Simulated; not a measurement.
Consider the formal exchange of groups at a B–O bond: `NB(Cl)OC=S` + `FCS` → `NB(F)Cl` + `S=COCS`.

Computed with an electronic-structure code on PBE0-D4/def2-TZVP structures; ΔE is electronic, products minus reactants. CBS: MP2 limit from def2 TZ/QZ plus the TZ coupled-cluster correction, frozen cores. DFT in def2-TZVPP. Each species was taken in one conformer, which may not be the lowest.

`NB(Cl)OC=S`:

Z-matrix (Å, degrees):
```
N
B 1 1.385
H 1 1.006 2 121.6
H 1 1.003 2 122.9 3 -180.0
Cl 2 1.769 1 120.7 3 180.0
O 2 1.387 1 117.4 3 0.0
C 6 1.335 2 125.9 1 -179.9
S 7 1.605 6 123.4 2 -180.0
H 7 1.091 6 113.8 2 0.0
```

`FCS`:

Cartesian coordinates in Å:
```
F -1.142 0.089 -1.012
C -0.319 -0.352 -0.003
S 0.548 0.976 0.824
H 0.386 -1.067 -0.429
H -0.932 -0.837 0.758
H 1.460 1.190 -0.138
```

`NB(F)Cl`:

Cartesian coordinates in Å:
```
N -0.230 0.364 0.653
B 0.169 -0.374 -0.453
F 0.246 -1.698 -0.391
Cl 0.587 0.416 -1.976
H -0.300 1.365 0.641
H -0.471 -0.073 1.525
```

`S=COCS`:

```xyz
9

S     2.358   -1.869   -0.408
C     1.124   -0.994    0.132
O     0.785    0.189   -0.368
C    -0.342    0.834    0.211
S    -1.925    0.080   -0.189
H     0.483   -1.322    0.956
H    -0.272    0.825    1.302
H    -0.300    1.860   -0.143
H    -1.912    0.399   -1.493
```

(1) Is it downhill or uphill in electronic energy at CCSD(T)/CBS, and by how much? (Best estimate.)

(2) What do these levels give: ωB97X-V, ωB97M-V, B2PLYP, PBE0, MP2/def2-TZVPP, MP2/def2-QZVPP? (Estimate.)

Largest T1 diagnostic among the species: 0.016.

Results:

(1) The calculation gave: Downhill: ΔE = -39.4 kJ/mol.

(2) The calculation gave: ωB97X-V -37.8, ωB97M-V -37.7, B2PLYP -39.8, PBE0 -37.8, MP2/def2-TZVPP -44.6, MP2/def2-QZVPP -43.4 kJ/mol.

In def2-TZVPP, CCSD(T) changes the Hartree–Fock value by −4.8 kJ/mol (the triples alone add −1.1 kJ/mol) and MP2 changes it by −8.1 kJ/mol.

Wall-clock times of runs on species here (6 to 9 atoms): PBE0-D4/def2-TZVPP single point (4 runs), 1.4 to 2.6 s each; wB97X-V/def2-TZVPP single point (4 runs), 3.9 to 10 s each; wB97M-V/def2-TZVPP single point (4 runs), 5.5 to 11 s each; MP2/def2-QZVPP single point (4 runs), 7 to 21 s each; CCSD(T)/def2-TZVPP single point (4 runs), 14 to 53 s each; PBE0-D4/def2-TZVP vibrational analysis (3 runs), 38 to 89 s each. They ran on 2 to 4 threads of various Arm Neoverse and Intel Xeon processors (where recorded). Some hosts were shared with other jobs. The program was a development build.
